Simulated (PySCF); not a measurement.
PBE0-D3(BJ)/def2-SVP geometry optimisation, gas phase with PySCF 2.14 and geomeTRIC: [Fe(CN)(NH3)5]+, charge 1, multiplicity 5. Start (model start, shaken):

```
23

Fe    0.0000    0.0045   -0.0041
C    -0.0134   -0.0068    2.1651
N     0.0009    0.0201    3.3376
N    -0.0093    0.0073   -2.2046
H    -0.9408   -0.0140   -2.6008
H     0.4816    0.7959   -2.6072
H     0.4427   -0.8355   -2.6280
N     2.2065   -0.0190    0.0041
H     2.6027    0.9395   -0.0377
H     2.5923   -0.4719    0.8178
H     2.5774   -0.4783   -0.8308
N    -2.2221    0.0159   -0.0121
H    -2.6008   -0.9291   -0.0088
H    -2.6020    0.4728    0.8171
H    -2.6187    0.4723   -0.7957
N    -0.0232    2.2229    0.0018
H    -0.0096    2.6303    0.9538
H     0.7981    2.6014   -0.4625
H    -0.8189    2.6106   -0.4722
N     0.0100   -2.1884   -0.0101
H     0.0031   -2.6073   -0.9405
H     0.7983   -2.6090    0.4682
H    -0.8026   -2.5832    0.4513
```

| step | E − E(start) / kcal mol⁻¹ | largest force / Eh bohr⁻¹ |
| --- | --- | --- |
| 0 | 0.00 | 0.03200 |
| 1 | -5.82 | 0.01716 |
| 2 | -7.65 | 0.00846 |
| 3 | -8.40 | 0.00529 |
| 4 | -8.72 | 0.00501 |
| 5 | -8.85 | 0.00417 |
| 6 | -8.92 | 0.00242 |
| 7 | -8.99 | 0.00107 |
| 8 | -9.03 | 0.00119 |
| 9 | -9.06 | 0.00157 |
| 10 | -9.10 | 0.00157 |
| 11 | -9.18 | 0.00176 |
| 12 | -9.28 | 0.00291 |
| 13 | -9.38 | 0.00281 |
| 14 | -9.48 | 0.00126 |
| 15 | -9.51 | 0.00132 |
| 16 | -9.54 | 0.00126 |
| 17 | -9.56 | 0.00171 |
| 18 | -9.58 | 0.00134 |
| 19 | -9.59 | 0.00080 |
| 20 | -9.61 | 0.00092 |
| 21 | -9.62 | 0.00136 |
| 22 | -9.64 | 0.00127 |
| 23 | -9.66 | 0.00074 |
| 24 | -9.69 | 0.00051 |
| 25 | -9.67 | 0.00232 |
| 26 | -9.72 | 0.00123 |
| 27 | -9.73 | 0.00091 |
| 28 | -9.76 | 0.00057 |
| 29 | -9.77 | 0.00043 |

The optimisation met its thresholds. End point:

```
23

Fe    0.0223   -0.0206   -0.1061
C    -0.2304   -0.2684    1.9636
N    -0.6295   -0.2953    3.0600
N     0.2130    0.2676   -2.3290
H    -0.6563    0.0485   -2.8188
H     0.4276    1.2322   -2.5873
H     0.9311   -0.3017   -2.7797
N     2.2641    0.2744    0.1840
H     2.6078    1.2360    0.1673
H     2.3673   -0.0337    1.1542
H     2.9360   -0.2643   -0.3648
N    -2.2489   -0.3217   -0.2455
H    -2.6224   -1.1857   -0.6418
H    -2.4407   -0.3707    0.7602
H    -2.8420    0.4239   -0.6131
N    -0.2713    2.2089    0.2739
H    -0.1189    2.2412    1.2859
H     0.2916    2.9564   -0.1357
H    -1.2422    2.4998    0.1478
N     0.2407   -2.2750   -0.2915
H    -0.1817   -2.8346   -1.0342
H     1.2140   -2.5793   -0.2359
H    -0.1793   -2.5865    0.5883
```

Metal–donor distances, start → end: C2 2.169 → 2.100 Å, N4 2.201 → 2.250 Å, N8 2.207 → 2.280 Å, N12 2.222 → 2.295 Å, N16 2.219 → 2.281 Å, N20 2.193 → 2.272 Å.

No frequencies were computed, so the end point may be a saddle point. 2 SCF steps did not converge.

The job took 67 min on one thread of Arm Neoverse N1 (shared host), with 204 basis functions and a peak of 1.3 GiB, launched as `OMP_NUM_THREADS=1 python lf_run.py task.json out`.
